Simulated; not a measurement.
A made-up structure of C2H5BS, closed shell:

```xyz
9
angstrom
B 0.3197 -0.2611 1.3354
C -0.8924 0.3303 -1.0074
S -1.2917 0.1649 0.6801
C 0.3305 0.1728 -1.6400
H 1.2564 0.0571 -2.1429
H -1.7516 0.5958 -1.6221
H 0.2073 -0.4044 2.4709
H 1.0731 0.5848 1.1373
H 0.6989 -1.2419 0.8697
```

It is relaxed with PBE-D4/def2-SVP and then PBE0-D4/def2-TZVP. Atoms count as bonded within 1.22 times the sum of their covalent radii (H–H: 0.88 Å). The end point is not checked to be a true minimum.

(1) Does its bonding change? (Judge from chemistry; the calculation decides.)

Results:

(1) Computed: Yes. Formed: C4–H8; broken: B1–H8.

Where it ends: The first stage lowers the energy by 4.84 eV in 29 steps. It ends as C₂H₅BS ([BH2][S][CH][CH2]):
B1  (-0.066, -0.617, 1.728)
C2  (-0.671, 0.327, -0.871)
S3  (-1.265, 0.262, 0.790)
C4  (0.589, 0.479, -1.246)
H5  (0.845, 0.514, -2.299)
H6  (-1.471, 0.271, -1.602)
H7  (-0.310, -0.714, 2.890)
H8  (1.398, 0.566, -0.530)
H9  (0.903, -1.089, 1.221)
(Å)

Labels in which every atom is bracketed show which atoms are joined, not bond orders.

For scale, one of the runs: PBE0-D4/def2-TZVP relaxation, 160 basis functions, launched by `dft run in.yaml --threads 2 --pin off --events-out ev --progress --plain --max-ram 4352MiB`. Hardware: 2 CPU threads of an Arm Neoverse V2, shared host. Wall time about 41 s.
